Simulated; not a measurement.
Born–Oppenheimer molecular dynamics of C$_{2}$H$_{5}$OSi (9 atoms, charge 1, multiplicity 1). It starts at the highest image of a converged band. Of that band: Neighbouring images differ by up to 3.2 eV, so the band resolves the path poorly. A vibrational analysis at the climbing image gives one clearly imaginary mode, 2160i cm⁻¹: a first-order saddle point.

All numbers below come from UKS B3LYP-D4/def2-SVP.

```
ensemble                      : NVE (velocity Verlet)
time step                     : 0.5 fs
steps asked                   : 200
starting velocities drawn for : 300 K
seed                          : 7253
```

Frames 2.5 fs apart, positions in Å, forces in eV/Å.

Velocities at 25 fs (Å/ps):

```
C 6.53 0.90 -18.13
O -8.92 5.82 12.36
C 0.85 0.67 -13.84
Si 5.20 -4.87 0.91
H -23.37 -24.75 84.88
H 6.03 32.61 11.32
H 0.52 2.23 10.75
H -33.85 20.93 18.40
H -40.65 -6.55 34.06
```

```xyz
9
Properties=species:S:1:pos:R:3:forces:R:3 time_fs=25 energy_less_start_eV=-1.121 T=1552
C -0.726 1.618 -0.003 11.38 -5.48 -7.17
O 0.282 0.532 0.418 -1.42 -4.57 1.11
C 0.283 -0.679 -0.189 -0.88 3.60 1.75
Si 1.428 -2.105 0.703 -0.33 -0.13 -0.72
H -1.552 2.052 0.079 -8.30 3.10 3.56
H 0.117 2.237 -0.275 -0.24 1.78 0.41
H -0.742 1.103 -1.013 -1.42 1.26 0.20
H -0.509 -0.755 -1.002 0.87 -0.02 0.34
H 0.292 -3.067 0.163 0.34 0.47 0.51
9
Properties=species:S:1:pos:R:3:forces:R:3 time_fs=27.5 energy_less_start_eV=-2.612 T=3177
C -0.690 1.612 -0.062 0.63 1.03 -0.14
O 0.258 0.538 0.450 -0.72 -4.35 -0.83
C 0.283 -0.668 -0.218 -0.85 3.90 3.15
Si 1.440 -2.117 0.704 -0.90 -0.13 -0.91
H -1.745 2.028 0.378 2.79 -1.60 -0.03
H 0.117 2.361 -0.234 -1.01 0.49 0.42
H -0.785 1.138 -0.998 -1.45 0.20 -1.90
H -0.566 -0.706 -0.951 0.83 -0.23 -0.27
H 0.205 -3.066 0.264 0.69 0.69 0.51
9
Properties=species:S:1:pos:R:3:forces:R:3 time_fs=30 energy_less_start_eV=-2.187 T=2716
C -0.646 1.609 -0.125 -1.46 1.59 3.44
O 0.230 0.528 0.479 -0.42 -2.89 -2.84
C 0.279 -0.638 -0.232 -0.22 2.95 4.18
Si 1.451 -2.130 0.704 -1.06 0.16 -0.92
H -1.835 1.939 0.689 3.98 -1.28 -2.46
H 0.059 2.514 -0.169 -1.17 -1.07 0.07
H -0.911 1.193 -1.079 -0.64 0.26 -0.81
H -0.577 -0.669 -0.916 0.34 -0.28 -1.02
H 0.157 -3.026 0.395 0.64 0.58 0.36
9
Properties=species:S:1:pos:R:3:forces:R:3 time_fs=32.5 energy_less_start_eV=-2.129 T=2653
C -0.610 1.612 -0.171 -3.86 0.40 3.42
O 0.201 0.507 0.497 0.02 -0.86 -3.75
C 0.273 -0.593 -0.225 -0.08 0.82 3.71
Si 1.459 -2.142 0.701 -0.77 0.67 -0.85
H -1.695 1.774 0.860 3.15 -0.41 -3.43
H -0.063 2.607 -0.101 -0.24 -1.40 -0.31
H -1.069 1.264 -1.200 1.08 0.72 1.99
H -0.563 -0.649 -0.938 0.52 -0.16 -0.96
H 0.145 -2.953 0.547 0.19 0.20 0.18
9
Properties=species:S:1:pos:R:3:forces:R:3 time_fs=35 energy_less_start_eV=-2.584 T=3149
C -0.593 1.618 -0.200 -5.01 -0.70 4.32
O 0.172 0.483 0.502 0.94 1.80 -3.02
C 0.267 -0.545 -0.200 -0.14 -2.79 1.31
Si 1.466 -2.152 0.697 -0.33 1.16 -0.84
H -1.372 1.587 0.829 0.95 0.81 -3.47
H -0.197 2.626 -0.049 1.15 -0.26 -0.39
H -1.169 1.374 -1.216 1.69 0.10 2.12
H -0.516 -0.637 -1.013 1.15 0.08 -0.15
H 0.143 -2.867 0.711 -0.41 -0.19 0.13
9
Properties=species:S:1:pos:R:3:forces:R:3 time_fs=37.5 energy_less_start_eV=-1.501 T=1950
C -0.598 1.621 -0.210 1.17 1.22 -1.46
O 0.148 0.466 0.496 2.65 4.10 -0.90
C 0.261 -0.511 -0.169 0.66 -7.13 -1.84
Si 1.472 -2.161 0.691 -0.51 1.21 -0.83
H -1.022 1.446 0.629 -6.97 1.16 5.26
H -0.266 2.626 -0.021 1.83 0.44 -0.35
H -1.177 1.486 -1.117 0.40 -0.99 -0.46
H -0.404 -0.621 -1.099 1.14 0.22 0.43
H 0.121 -2.791 0.882 -0.37 -0.22 0.16
9
Properties=species:S:1:pos:R:3:forces:R:3 time_fs=40 energy_less_start_eV=-1.479 T=1924
C -0.599 1.631 -0.221 1.34 1.83 5.02
O 0.132 0.464 0.486 2.55 5.21 -0.01
C 0.258 -0.512 -0.146 1.89 -8.47 -2.91
Si 1.476 -2.167 0.683 -1.39 0.97 -0.57
H -1.031 1.375 0.678 -5.11 2.34 1.80
H -0.231 2.644 -0.013 1.26 -0.44 -0.28
H -1.166 1.542 -1.054 -1.39 -1.56 -3.41
H -0.227 -0.594 -1.163 0.49 0.10 0.34
H 0.080 -2.727 1.063 0.35 0.00 0.02
9
Properties=species:S:1:pos:R:3:forces:R:3 time_fs=42.5 energy_less_start_eV=-2.423 T=2972
C -0.596 1.649 -0.213 -3.78 -0.36 5.82
O 0.126 0.480 0.476 0.61 3.24 -0.99
C 0.264 -0.553 -0.137 2.40 -4.41 -1.10
Si 1.478 -2.170 0.674 -2.11 0.84 -0.14
H -1.343 1.425 0.866 0.62 2.23 -3.55
H -0.123 2.639 -0.022 0.40 -0.88 -0.28
H -1.210 1.513 -1.149 1.17 -0.64 0.54
H -0.021 -0.561 -1.208 -0.26 -0.15 -0.02
H 0.059 -2.664 1.243 0.96 0.12 -0.27
9
Properties=species:S:1:pos:R:3:forces:R:3 time_fs=45 energy_less_start_eV=-2.406 T=2959
C -0.610 1.666 -0.177 -4.51 -1.15 2.59
O 0.122 0.508 0.462 -0.24 -0.70 -1.47
C 0.282 -0.616 -0.133 2.04 0.79 -0.01
Si 1.475 -2.172 0.665 -2.24 0.84 0.26
H -1.634 1.606 0.862 2.89 0.93 -3.45
H 0.011 2.584 -0.048 -0.35 -0.62 -0.25
H -1.197 1.446 -1.228 2.00 0.31 2.44
H 0.172 -0.537 -1.250 -0.68 -0.46 0.41
H 0.093 -2.594 1.408 1.10 0.06 -0.51
9
Properties=species:S:1:pos:R:3:forces:R:3 time_fs=47.5 energy_less_start_eV=-2.844 T=3439
C -0.645 1.677 -0.128 -2.80 -0.61 0.68
O 0.117 0.534 0.443 -0.47 -3.61 -0.61
C 0.311 -0.675 -0.131 1.42 4.13 0.00
Si 1.468 -2.172 0.656 -1.71 0.85 0.51
H -1.758 1.842 0.657 3.83 -0.36 -2.23
H 0.123 2.493 -0.088 -1.05 -0.16 -0.10
H -1.072 1.394 -1.173 1.00 0.59 1.47
H 0.324 -0.540 -1.269 -0.99 -0.72 0.79
H 0.191 -2.521 1.543 0.77 -0.12 -0.52
9
Properties=species:S:1:pos:R:3:forces:R:3 time_fs=50 energy_less_start_eV=-2.800 T=3383
C -0.693 1.686 -0.075 2.65 0.40 -0.97
O 0.111 0.546 0.421 -0.49 -5.23 1.18
C 0.346 -0.715 -0.127 0.53 5.56 0.41
Si 1.457 -2.170 0.648 -0.62 0.81 0.46
H -1.669 2.059 0.329 0.94 -0.87 1.18
H 0.174 2.393 -0.134 -1.28 0.48 0.21
H -0.891 1.371 -1.048 -0.70 -0.16 -2.45
H 0.419 -0.584 -1.245 -1.12 -0.67 0.17
H 0.333 -2.456 1.649 0.08 -0.33 -0.20
9
Properties=species:S:1:pos:R:3:forces:R:3 time_fs=52.5 energy_less_start_eV=-1.288 T=1727
C -0.727 1.694 -0.028 7.86 -2.60 -5.39
O 0.103 0.540 0.405 -0.37 -5.69 2.66
C 0.384 -0.727 -0.122 -0.54 5.66 1.20
Si 1.445 -2.167 0.641 0.50 0.66 0.22
H -1.555 2.247 0.067 -4.50 1.14 3.09
H 0.156 2.323 -0.167 -0.29 1.24 0.48
H -0.744 1.347 -1.040 -1.07 0.35 -1.67
H 0.447 -0.667 -1.212 -1.06 -0.35 -0.84
H 0.480 -2.409 1.743 -0.54 -0.41 0.25
```

Of the whole run (100 fs, mean temperature of the second half 2383 K): The conserved energy stayed within 2.8 meV per atom of its start (net change -0.32 meV per atom), so there is no drift, though single steps change it by up to 22 meV in the whole system, a sign of fast motions only just resolved. The kinetic energy rose, since the run started high on the potential surface and went downhill. A run of 0.1 ps of so small a system gives no equilibrium averages. The orbitals were unrestricted but ended closed-shell.

Run time: 5.6 min on 2 threads of INTEL(R) XEON(R) PLATINUM 8581C CPU @ 2.30GHz (Emerald Rapids), with other jobs on the host, peak memory 0.26 GiB.
